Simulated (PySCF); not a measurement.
PySCF input (PW6B95/def2-TZVPD):

```python
from pyscf import gto, scf, dft

mol = gto.M(
    atom='''
    B     0.06491544   -0.21498043    0.25707852
    F     1.22275782   -0.93661742    0.43030786
    F    -0.78669751   -0.50748319    1.29658072
    S    -0.26557000    0.87948797   -1.05171187
    ''',
    basis='def2-tzvpd',
    charge=-1,
    spin=0,
    verbose=4,
)

mf = dft.RKS(mol, xc='pw6b95').density_fit(auxbasis='def2-universal-jkfit')
mf.grids.level = 3
mf.conv_tol = 1e-9
mf.max_cycle = 100
mf.max_memory = 1500
mf.kernel()
if not mf.converged:
    mf = mf.newton()
    mf.kernel(mf.make_rdm1())
mf.analyze()
```

Output:

```
PySCF version 2.14.0

[INPUT] verbose = 4
[INPUT] num. atoms = 4
[INPUT] num. electrons = 40
[INPUT] charge = -1
[INPUT] spin (= nelec alpha-beta = 2S) = 0
[INPUT] symmetry False subgroup None
[INPUT] Mole.unit = angstrom
[INPUT] Symbol           X                Y                Z      unit          X                Y                Z       unit  Magmom
[INPUT]  1 B      0.064915440000  -0.214980430000   0.257078520000 AA    0.122672402856  -0.406254134841   0.485807995309 Bohr   0.0
[INPUT]  2 F      1.222757820000  -0.936617420000   0.430307860000 AA    2.310677396470  -1.769950407297   0.813164004648 Bohr   0.0
[INPUT]  3 F     -0.786697510000  -0.507483190000   1.296580720000 AA   -1.486642836777  -0.959004241921   2.450182459191 Bohr   0.0
[INPUT]  4 S     -0.265570000000   0.879487970000  -1.051711870000 AA   -0.501854566901   1.661991393150  -1.987447396254 Bohr   0.0

nuclear repulsion = 133.100332656901
number of shells = 57
number of NR pGTOs = 234
number of NR cGTOs = 163
basis = def2-tzvpd
ecp = {}

******** <class 'pyscf.df.df_jk.DFRKS'> ********
method = DFRKS
initial guess = minao
damping factor = 0
level_shift factor = 0
DIIS = <class 'pyscf.scf.diis.CDIIS'>
diis_start_cycle = 1
diis_space = 8
diis_damp = 0
SCF conv_tol = 1e-09
SCF conv_tol_grad = None
SCF max_cycles = 100
direct_scf = False
XC library pyscf.dft.libxc version 7.1.2
    S. Lehtola, C. Steigemann, M. J. T. Oliveira, and M. A. L. Marques,  SoftwareX 7, 1–5 (2018)
XC functionals = pw6b95
    Y. Zhao and D. G. Truhlar,  J. Phys. Chem. A 109, 5656 (2005)
radial grids:
    Treutler-Ahlrichs [JCP 102, 346 (1995); DOI:10.1063/1.469408] (M4) radial grids

becke partition: Becke, JCP 88, 2547 (1988); DOI:10.1063/1.454033
pruning grids: <function nwchem_prune>
grids dens level: 3
symmetrized grids: False
atomic radii adjust function: <function treutler_atomic_radii_adjust>
small_rho_cutoff = 0
Set gradient conv threshold to 3.16228e-05
Initial guess from minao.
tot grids = 61456
******** <class 'pyscf.df.df.DF'> ********
auxbasis = def2-universal-jkfit
init E= -623.793675587608
  HOMO = -0.304307547445926  LUMO = -0.0353135795733361  gap/eV = 7.31970
cycle= 1 E= -623.514932203542  delta_E= 0.279  |g|= 0.758  |ddm|=  1.6
  HOMO = 0.043723878083806  LUMO = 0.143099026146425  gap/eV = 2.70414
cycle= 2 E= -623.449321203271  delta_E= 0.0656  |g|= 1.06  |ddm|= 1.15
  HOMO = -0.0252490779476471  LUMO = 0.132194709341601  gap/eV = 4.28426
cycle= 3 E= -623.626130757137  delta_E= -0.177  |g|= 0.0589  |ddm|= 0.588
[...]
cycle= 9 E= -623.627182452665  delta_E= -4.65e-10  |g|= 8.4e-06  |ddm|= 6.82e-05
  HOMO = -0.0403649832656859  LUMO = 0.12562721956316  gap/eV = 4.51688
Extra cycle  E= -623.627182452682  delta_E= -1.68e-11  |g|= 6.53e-06  |ddm|= 1.73e-05
converged SCF energy = -623.627182452682
**** SCF Summaries ****
Total Energy =                        -623.627182452682064
Nuclear Repulsion Energy =             133.100332656901458
One-electron Energy =                -1136.828588904480966
Two-electron Energy =                  380.101073794897445
Two-electron Coulomb Energy =          431.709072412587943
DFT Exchange-Correlation Energy =      -51.607998617690498
HOMO-LUMO gap [eV] =                     4.516877907485861
**** MO energy ****
MO #1   energy= -88.970093321095   occ= 2
MO #2   energy= -24.6777098897604  occ= 2
MO #3   energy= -24.6776831130344  occ= 2
MO #4   energy= -7.77601250179371  occ= 2
MO #5   energy= -6.74006477954701  occ= 2
MO #6   energy= -5.71016502444958  occ= 2
MO #7   energy= -5.70840737938679  occ= 2
MO #8   energy= -5.70619783026214  occ= 2
MO #9   energy= -1.06272180985849  occ= 2
MO #10  energy= -1.02879049044542  occ= 2
MO #11  energy= -0.493892538774482 occ= 2
MO #12  energy= -0.393724227135724 occ= 2
MO #13  energy= -0.343543399799435 occ= 2
MO #14  energy= -0.307049080014848 occ= 2
MO #15  energy= -0.293128256725008 occ= 2
MO #16  energy= -0.257330573743037 occ= 2
MO #17  energy= -0.237669728001464 occ= 2
MO #18  energy= -0.147100835186976 occ= 2
MO #19  energy= -0.0595331804873632 occ= 2
MO #20  energy= -0.0403649832656859 occ= 2
MO #21  energy= 0.12562721956316   occ= 0
MO #22  energy= 0.151166314004854  occ= 0
MO #23  energy= 0.158194398368357  occ= 0
MO #24  energy= 0.158967178552699  occ= 0
MO #25  energy= 0.199627428331878  occ= 0
MO #26  energy= 0.205917065679868  occ= 0
MO #27  energy= 0.213405999107472  occ= 0
MO #28  energy= 0.236619370496518  occ= 0
MO #29  energy= 0.247429661095905  occ= 0
MO #30  energy= 0.255570231807617  occ= 0
MO #31  energy= 0.266940963830726  occ= 0
MO #32  energy= 0.297408921536408  occ= 0
MO #33  energy= 0.297996868571475  occ= 0
MO #34  energy= 0.321419923001781  occ= 0
MO #35  energy= 0.326180006856297  occ= 0
MO #36  energy= 0.335322695106477  occ= 0
MO #37  energy= 0.343713914473578  occ= 0
MO #38  energy= 0.344387618685002  occ= 0
MO #39  energy= 0.373378671379058  occ= 0
MO #40  energy= 0.387484516314853  occ= 0
MO #41  energy= 0.397245002337551  occ= 0
MO #42  energy= 0.407336930614312  occ= 0
MO #43  energy= 0.426836424859536  occ= 0
MO #44  energy= 0.43768999590673   occ= 0
MO #45  energy= 0.438749655317785  occ= 0
MO #46  energy= 0.478538532063673  occ= 0
MO #47  energy= 0.4806701947548    occ= 0
MO #48  energy= 0.496970690611217  occ= 0
MO #49  energy= 0.534680623803267  occ= 0
MO #50  energy= 0.552391508697225  occ= 0
MO #51  energy= 0.572500168626235  occ= 0
MO #52  energy= 0.680905762310199  occ= 0
MO #53  energy= 0.688361410265573  occ= 0
MO #54  energy= 0.691189537663313  occ= 0
MO #55  energy= 0.720683186515244  occ= 0
MO #56  energy= 0.721238408590656  occ= 0
MO #57  energy= 0.758011566796956  occ= 0
MO #58  energy= 0.759729265794145  occ= 0
MO #59  energy= 0.768135743815559  occ= 0
MO #60  energy= 0.778265657316841  occ= 0
MO #61  energy= 0.794560516481211  occ= 0
MO #62  energy= 0.797319286811817  occ= 0
MO #63  energy= 0.79869181983542   occ= 0
MO #64  energy= 0.810065189138307  occ= 0
MO #65  energy= 0.82107869249771   occ= 0
MO #66  energy= 0.827066820635691  occ= 0
MO #67  energy= 0.834627794531483  occ= 0
MO #68  energy= 0.867578369448104  occ= 0
MO #69  energy= 0.913043783507912  occ= 0
MO #70  energy= 0.9155171263403    occ= 0
MO #71  energy= 0.997270576423548  occ= 0
MO #72  energy= 1.01410399411113   occ= 0
MO #73  energy= 1.10708165347005   occ= 0
MO #74  energy= 1.14369531085851   occ= 0
MO #75  energy= 1.16292868326008   occ= 0
MO #76  energy= 1.17384851213091   occ= 0
MO #77  energy= 1.21179126870906   occ= 0
MO #78  energy= 1.22980131195897   occ= 0
MO #79  energy= 1.25127185902567   occ= 0
MO #80  energy= 1.26757542617238   occ= 0
MO #81  energy= 1.35418658119265   occ= 0
MO #82  energy= 1.39906471579836   occ= 0
MO #83  energy= 1.44166332593239   occ= 0
MO #84  energy= 1.48843387209185   occ= 0
MO #85  energy= 1.48892772598475   occ= 0
MO #86  energy= 1.70886336122408   occ= 0
MO #87  energy= 1.73709160255453   occ= 0
MO #88  energy= 1.77952880737757   occ= 0
MO #89  energy= 1.80421899501482   occ= 0
MO #90  energy= 1.85732516275584   occ= 0
MO #91  energy= 1.86154110276117   occ= 0
MO #92  energy= 1.88042436180159   occ= 0
MO #93  energy= 1.88204321208226   occ= 0
MO #94  energy= 1.90236279068361   occ= 0
MO #95  energy= 1.91770413914478   occ= 0
MO #96  energy= 2.01009256703947   occ= 0
MO #97  energy= 2.06376668995101   occ= 0
MO #98  energy= 2.09602142568117   occ= 0
MO #99  energy= 2.09896260001171   occ= 0
MO #100 energy= 2.10003788982844   occ= 0
MO #101 energy= 2.14851603058356   occ= 0
MO #102 energy= 2.15655616797558   occ= 0
MO #103 energy= 2.15746846268443   occ= 0
MO #104 energy= 2.16943965441314   occ= 0
MO #105 energy= 2.24754334275563   occ= 0
MO #106 energy= 2.30173626091391   occ= 0
MO #107 energy= 2.36467828673762   occ= 0
```
